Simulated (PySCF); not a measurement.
Species: C5H13Si2 (doublet state).
Structure used (GFN2-xTB), in Å, numbered top down from 1:
```xyz
20
C5H13Si2 angstrom
C     -2.7619   -0.9403   -1.0006
C     -1.9769   -0.9423    0.0611
C     -1.2539    0.2525    0.5910
C      0.2723    0.0616    0.5151
Si     1.1623    1.4805    1.4154
C      0.7397   -0.0580   -0.9361
Si     2.6278   -0.2174   -1.0926
H     -3.2516   -1.8326   -1.3535
H     -2.9528   -0.0390   -1.5609
H     -1.7974   -1.8630    0.6036
H     -1.5452    0.4057    1.6353
H     -1.5404    1.1426    0.0256
H      0.5091   -0.8822    1.0226
H      0.9926    2.7733    0.7535
H      0.7720    1.5753    2.8234
H      0.2475   -0.9150   -1.4034
H      0.4028    0.8202   -1.4933
H      2.9420   -0.8324   -2.3892
H      3.2653    1.0990   -1.0156
H      3.1416   -1.0778   -0.0238
```

The hyperfine couplings belong to this conformer and change with its torsions.

The species is `C=CC[C@H]([SiH2])C[SiH3]` [radical].

Method: UKS B3LYP, pcH-1 on C H Si, non-relativistic, mean-field spin-orbit, GIAO in PySCF 2.14.0. The structure is a single GFN2-xTB conformer in the gas phase; no vibrational or solvent corrections. A GFN2-xTB geometry isn't a minimum of the functional, and hyperfine couplings can be far from their values at a DFT geometry, by a factor of two or more for some ions and for spin on atoms past the first row. No stability test was run, so a lower SCF solution isn't excluded.

Question: The isotropic 13C couplings are +35.9, +17.5, +11.7, +1.2 MHz. Assign them to C1; C2; C3; C4.

Answer: 
```json
{"site": "C1", "a_iso (MHz)": "+1.2", "ρ(0) (bohr⁻³)": "+0.0011", "position": "4 bonds from Si5", "distance from Si5 (Å)": "5.21", "spin population": "0.00", "largest |T| (MHz)": "0.8"}
{"site": "C2", "a_iso (MHz)": "+11.7", "ρ(0) (bohr⁻³)": "+0.0104", "position": "3 bonds from Si5", "distance from Si5 (Å)": "4.19", "spin population": "+0.01", "largest |T| (MHz)": "2.9"}
{"site": "C3", "a_iso (MHz)": "+35.9", "ρ(0) (bohr⁻³)": "+0.0320", "position": "2 bonds from Si5", "distance from Si5 (Å)": "2.83", "spin population": "+0.01", "largest |T| (MHz)": "5.0"}
{"site": "C4", "a_iso (MHz)": "+17.5", "ρ(0) (bohr⁻³)": "+0.0155", "position": "1 bond from Si5", "distance from Si5 (Å)": "1.90", "spin population": "0.00", "largest |T| (MHz)": "7.7"}
```

Question: Match the computed a_iso(29Si) values -420.0, -6.4 MHz with the sites Si5; Si7.

Answer: 
```tsv
site	a_iso (MHz)	ρ(0) (bohr⁻³)	position	distance from Si5 (Å)	spin population	largest |T| (MHz)
Si5	-420.0	+0.4737	largest spin population	0.00	+0.97	176.5
Si7	-6.4	+0.0072	3 bonds from Si5	3.36	+0.01	1.0
```

ρ(0) is the spin density at the nucleus and T the dipolar tensor; a_iso includes a spin–orbit part; entries for several nuclei are means. The largest Mulliken spin population is on Si5 (+0.97). The angles at Si5 add up to 335.6°, so it is pyramidal.

Nuclei that the bonding pattern makes equivalent are averaged, as if the motion that swaps them (rotation, inversion, ring flip) were fast. The three 1H nuclei of mean +12.5 MHz run from 5.1 to 17.3 MHz in the frozen geometry.

Timing: the PySCF run behind this (20 atoms in its input) took 2.9 min of wall time on one thread of Intel Xeon at 2.7 GHz, with a peak memory of 1.2 GiB. The host was shared with other jobs.
